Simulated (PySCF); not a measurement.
From OPBE/pcSseg-1 to PBE0/pcSseg-1: the dipole moment of 8 molecules

Settings: PySCF, density fitting, no solvent, no relativity; the PBE0-D3(BJ)/def2-SVP geometry of a molecule is the same in every run. Shieldings use GIAOs. Magnitudes of the dipole are compared, for one conformer each. OPBE: no exact exchange; PBE0: 25 % exact exchange.

Dipole moment (D):

| molecule | OPBE/pcSseg-1 | PBE0/pcSseg-1 |
| --- | --- | --- |
| N#CC1C[SiH2]C1 | 3.84 | 4.07 |
| C=C(C)[SiH2]C#N | 3.80 | 3.95 |
| CC1C[SiH2]C1 | 0.61 | 0.50 |
| N[SiH]1C=CC=C1 | 1.29 | 1.29 |
| N#CC1([SiH3])CC1 | 4.09 | 4.21 |
| C[SiH]1CCC1 | 0.65 | 0.66 |
| [SiH3]CC1CC1 | 0.80 | ? |
| C#C/C=N\[SiH2]C | 1.57 | 1.68 |

Q: What should PBE0/pcSseg-1 give for `[SiH3]CC1CC1`?

A: The functional change moves the other 7 molecules by +0.07 D on average (standard deviation 0.11), which puts `[SiH3]CC1CC1` at 0.80 + 0.07 = 0.87 D. A straight line through the pairs, y = 1.060x − 0.06, gives 0.78 D. The run gave 0.77 D: the mean change misses by 0.10, the line by 0.01 D.

Q: Which of the two rules would one have trusted beforehand?

A: Leaving out each listed molecule in turn and predicting it from the rest, the mean change misses by 0.106 D on average and the line by 0.071; so the fitted line, and for `[SiH3]CC1CC1` it was the closer one.

Q: Is the change the same for all, and does it alter the order of the molecules?

A: Among the 7 molecules with both values given it runs from -0.11 D for `CC1C[SiH2]C1` to +0.23 D for `N#CC1C[SiH2]C1`; `[SiH3]CC1CC1` moves by -0.03 D, inside this range. The change is not of one sign for all. No pair among the 7 changes order.

The figures describe these molecules alone; neither level is taken as the truth.

Wall time of the runs with 13 to 15 atoms in the input: PBE0/pcSseg-1 NMR shielding (8 runs), 9.8 to 13 s each; OPBE/pcSseg-1 NMR shielding (8 runs), 14 to 32 s each. They ran on one thread of various Arm Neoverse processors. The times give a sense of scale, and aren't a controlled comparison. The hosts were shared with other jobs.
